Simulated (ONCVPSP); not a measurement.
How hard is this rubidium ONCV potential?

ONCVPSP 4.0.1 input, shortened (lines: element, Z, core and valence counts, functional; n l f; lmax; l rc ep ncon nbas qcut; lloc lpopt rc5 dvloc0; l nproj debl; icmod fcfact rcfact), PBE, scalar-relativistic:

```
  Rb 37.00    8    1        4      upf
    1    0    2.00
    2    0    2.00
    2    1    6.00
    3    0    2.00
    3    1    6.00
    3    2   10.00
    4    0    2.00
    4    1    6.00
    5    0    1.00
    2
    0    3.45    0.00    3    7    1.80
    1    3.20    0.25    4    7    2.50
    2    3.20    0.27    4    7    2.60
    4    5    2.40    0.00
    0    2    3.30
    1    2    1.80
    2    2    2.50
    0    0.00    0.00
```

Question: For each optimised wave give the share of its norm inside rc, the residual kinetic energy above qcut (Ha) and the cutoffs (Ha) for errors of 10, 1, 0.1 and 0.01 mHa per electron.

Answer:

```csv
wave,norm inside rc,residual KE,10 mHa,1 mHa,0.1 mHa,0.01 mHa
5s,0.173,1.2e-04,0.4,1.1,1.8,5.9
s projector 2,0.169,7.1e-01,12.5,19.5,40.6,87.9
p projector 1,0.110,3.5e-03,0.9,10.2,14.0,19.5
p projector 2,0.214,3.2e-01,18.6,22.4,32.9,52.4
d projector 1,0.318,1.5e-02,3.8,13.6,17.0,21.5
d projector 2,0.168,8.5e-01,7.4,19.1,23.0,28.0
```

The occupied waves need 1.1 Ha and 1.8 Ha for 1 and 0.1 mHa. The cutoffs count occupied waves only; projector 2 of the p channel, the hardest unoccupied one, needs 22 Ha at the loose tolerance. Note: no bound ghost flagged; GHOST(+) flagged for p at 56.1 eV, s at 60.3 eV, d at 89.3 eV, p at 560.0 eV. 1 of 2 tests not solved or not reliable.

Timing: the ONCVPSP run behind this took 3.2 s (wall time) on one thread (processor not recorded).
